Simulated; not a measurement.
Results of a calculation; reference values are marked as such.
Bh IX, configuration [Rn] 5f12 6f1 (not the ground configuration). Code: a radial shooting solver on a logarithmic mesh with Libxc functionals. Model: scalar-relativistic Kohn-Sham, PBE, spin-polarised, spherical densities, finite nucleus; open shells are filled with parallel spins first (spin-orbit coupling, left out, can overturn this in heavy ions); Fermi nuclear charge, rms radius 5.97 fm (estimated from 0.836 A^(1/3) + 0.57 fm). Some entries of the table are withheld. Estimate them.

| orbital | occ. | eigenvalue (eV) | <r> (bohr) | r(max) (bohr) |
|---|---|---|---|---|
| 1s down | 1 | -169990.8 | 0.01069 | 0.005940 |
| 1s up | 1 | -169990.8 | 0.01069 | 0.005940 |
| 2s up | 1 | -33944.34 | 0.04483 | 0.03748 |
| 2s down | 1 | -33944.32 | 0.04483 | 0.03748 |
| 2p up | 3 | -26338.32 | 0.04412 | 0.03389 |
| 2p down | 3 | -26338.30 | 0.04412 | 0.03389 |
| 3s up | 1 | -9068.071 | 0.1165 | 0.1077 |
| 3s down | 1 | -9067.586 | 0.1165 | 0.1077 |
| 3p up | 3 | -7023.351 | 0.1247 | 0.1147 |
| 3p down | 3 | -7022.816 | 0.1247 | 0.1147 |
| 3d up | 5 | -5656.524 | 0.1146 | 0.09467 |
| 3d down | 5 | -5656.092 | 0.1146 | 0.09467 |
| 4s up | 1 | -2607.715 | 0.2489 | 0.2385 |
| 4s down | 1 | -2607.407 | 0.2489 | 0.2386 |
| 4p up | 3 | -1944.378 | 0.2757 | 0.2632 |
| 4p down | 3 | -1944.131 | 0.2757 | 0.2632 |
| 4d up | 5 | -1423.536 | 0.2846 | 0.2657 |
| 4d down | 5 | -1423.252 | 0.2846 | 0.2657 |
| 4f up | 7 | -921.7373 | 0.2718 | 0.2250 |
| 4f down | 7 | -921.2764 | 0.2718 | 0.2250 |
| 5s up | 1 | -733.9939 | 0.4960 | 0.4788 |
| 5s down | 1 | -732.6838 | 0.4957 | 0.4786 |
| 5p up | 3 | -516.0023 | 0.5679 | 0.5425 |
| 5p down | 3 | -514.4033 | 0.5676 | 0.5422 |
| 5d up | 5 | -330.0042 | 0.6436 | 0.5985 |
| 5d down | 5 | -328.2961 | 0.6435 | 0.5982 |
| 6s up | 1 | -213.9368 | 1.015 | 0.9593 |
| 6s down | 1 | -212.6320 | 1.016 | 0.9600 |
| 5f up | 7 | -157.5047 | 0.7881 | (1) |
| 5f down | 5 | -155.8477 | 0.7890 | (2) |
| 6p up | 3 | -154.0031 | 1.222 | 1.141 |
| 6p down | 3 | -152.8469 | 1.222 | 1.142 |
| 6f up | 1 | (3) | 2.178 | 1.999 |
| 6f down | 0 | (4) | 2.159 | 1.996 |

Answer. 
(1) 5f up r(max) (bohr): 0.6764
(2) 5f down r(max) (bohr): 0.6762
(3) 6f up eigenvalue (eV): -61.3872
(4) 6f down eigenvalue (eV): -59.9150

The run behind this took 0.34 s on one thread of Arm Neoverse V2. The host was shared with other jobs, which can slow a run.
